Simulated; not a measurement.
All-electron atom: Pm+ in [Xe] 4f5 6s1. Calculated with a radial shooting solver on a logarithmic mesh with Libxc functionals: scalar-relativistic Kohn-Sham, LDA (Slater exchange, Perdew-Wang correlation), spin-unpolarised, spherical densities, finite nucleus; Fermi nuclear charge, rms radius 4.962 fm.

Local quantities along the radius. ELF = 1/(1 + alpha^2) is the electron localisation function; alpha = (tau - tau_W)/tau_unif compares the Pauli kinetic energy density with that of the uniform gas; -r V(r) is the screened charge that the Kohn-Sham potential presents (atomic units). tau is taken from the large components.

r (bohr)    ELF    alpha  -r V(r)
0.001539  0.999  0.02502    60.48
0.001806  0.999  0.02587    60.39
0.002103  0.999  0.02698    60.29
0.002467  0.999  0.02855    60.16
0.002896  0.999  0.03063    60.02
0.003371  0.999  0.03324    59.85
0.003956  0.999  0.03687    59.65
0.004605  0.998  0.04145    59.43
0.005404  0.998  0.04795    59.16
0.006291  0.997  0.05640    58.87
0.007383  0.995  0.06886    58.51
0.008664  0.993  0.08693    58.09
0.01009   0.988   0.1123    57.64
0.01184   0.977   0.1529    57.09
0.01378   0.957   0.2132    56.50
0.01617   0.910   0.3147    55.80
0.01882   0.820   0.4686    55.05
0.02209   0.661   0.7159    54.15
0.02592   0.478    1.046    53.14
0.03018   0.358    1.340    52.08
0.03542   0.327    1.436    50.83
0.04123   0.388    1.256    49.51
0.04838   0.526   0.9502    47.99
0.05633   0.659   0.7192    46.40
0.0661    0.737   0.5973    44.58
0.07757   0.733   0.6038    42.61
0.0903    0.640   0.7506    40.61
0.106     0.464    1.076    38.37
0.1234    0.345    1.379    36.12
0.1448    0.374    1.293    33.66
0.1685    0.534   0.9351    31.24
0.1978    0.697   0.6597    28.65
0.2321    0.750   0.5770    26.06
0.2702    0.668   0.7047    23.64
0.3171    0.392    1.244    21.12
0.3691    0.214    1.914    18.77
0.4332    0.330    1.425    16.36
0.5043    0.611   0.7984    14.16
0.5918    0.734   0.6026    11.96
0.6945    0.688   0.6734    9.968
0.8085    0.525   0.9514    8.319
0.9488    0.337    1.403    6.841
1.105     0.305    1.509    5.670
1.296     0.443    1.121    4.658
1.509     0.600   0.8160    3.877
1.771     0.638   0.7530    3.220
2.078     0.521   0.9590    2.712
2.419     0.297    1.537    2.343
2.839     0.124    2.660    2.053
3.305     0.085    3.291    1.863
3.878     0.142    2.454    1.732
4.515     0.330    1.426    1.638
5.299     0.577   0.8569    1.542
6.218     0.680   0.6861    1.438
7.239     0.617   0.7877    1.332
8.495     0.367    1.313    1.225
9.889     0.103    2.958    1.139

On this mesh the ELF has minima near r = 0.035, 0.12, 0.37, 1.1, 3.3 bohr, which separate the shells, and maxima near 0.066 (0.74), 0.23 (0.75), 0.59 (0.73), 1.8 (0.64), 6.2 (0.68).

The calculation behind this took 0.18 s on one thread (processor not recorded).
